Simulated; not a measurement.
Species: the bohrium ion Bh10+. Configuration: [Rn] 5f11.

Calculated with a radial shooting solver on a logarithmic mesh with Libxc functionals: Dirac Kohn-Sham, LDA (Slater exchange, Perdew-Wang correlation), spin-unpolarised, spherical densities, finite nucleus; open shells fill j = l - 1/2 first; Fermi nuclear charge, rms radius 5.97 fm (estimated from 0.836 A^(1/3) + 0.57 fm).

Energy parts (hartree):
total: -41745.3948
kinetic: 56785.6502
electron-nucleus: -112450.2417
Hartree: 14533.0126
exchange-correlation: -613.8160

Orbitals (lengths in bohr, moments of r in powers of bohr; <r^-3> diverges for s and p1/2):
orbital  occ.  eigenvalue (hartree)  <r^-3>  <1/r>      <r>      <r^2>  small-component weight
1s1/2       2             -6221.442       -  166.0  0.01071  0.0001655                1.83e-01
2s1/2       2             -1241.364       -  43.75  0.04397   0.002369                4.46e-02
2p1/2       2             -1207.157       -  44.09  0.03456   0.001556                4.51e-02
2p3/2       4             -899.1621   62050  27.21  0.04706   0.002705                3.52e-02
3s1/2       2             -332.5775       -  15.52   0.1158    0.01553                1.56e-02
3p1/2       2             -316.0694       -  15.51   0.1075    0.01365                1.57e-02
3p3/2       4             -242.3938   16490  11.02   0.1298    0.01962                1.27e-02
3d3/2       4             -216.3704    2979  10.92   0.1109    0.01444                1.26e-02
3d5/2       6             -203.0603    2063  10.19   0.1171    0.01597                1.20e-02
4s1/2       2             -96.65971       -  6.637   0.2488    0.07011                6.01e-03
4p1/2       2             -88.72353       -  6.551   0.2446    0.06837                5.93e-03
4p3/2       4             -68.10487    4722  5.012   0.2861    0.09301                4.78e-03
4d3/2       4             -55.64413   827.9  4.846   0.2780    0.08905                4.56e-03
4d5/2       6             -52.15542   553.7  4.585   0.2894    0.09624                4.32e-03
4f5/2       6             -35.74938   148.3  4.365   0.2694    0.08394                3.97e-03
4f7/2       8             -34.74243   135.5  4.267   0.2747    0.08714                3.87e-03
5s1/2       2             -28.26781       -  3.062   0.4958     0.2752                2.22e-03
5p1/2       2             -24.81103       -  2.958   0.5059     0.2878                2.12e-03
5p3/2       4             -19.05770    1314  2.364   0.5883     0.3884                1.67e-03
5d3/2       4             -13.98005   205.6  2.162   0.6271     0.4454                1.44e-03
5d5/2       6             -13.13251   135.0  2.056   0.6523     0.4817                1.35e-03
6s1/2       2              -9.10518       -  1.384    1.005      1.121                6.69e-04
6p1/2       2              -7.86588       -  1.290    1.067      1.265                5.95e-04
5f5/2       6              -7.21199   25.95  1.686   0.7686     0.6835                9.50e-04
5f7/2       5              -7.04138   23.38  1.648   0.7841     0.7110                9.17e-04
6p3/2       4              -6.56214   296.5  1.065    1.238      1.699                4.58e-04

The highest occupied level is 6p3/2 at -178.56 eV. The density falls to 0.001 e/bohr^3 at r = 2.49 bohr. Summed over all electrons, <r^2> = 29.67 bohr^2, which gives a Langevin (diamagnetic) susceptibility term of -23.5 x 10^-6 cm^3/mol.

Cost: the run behind this took 0.23 s (wall time) on one thread (processor not recorded).
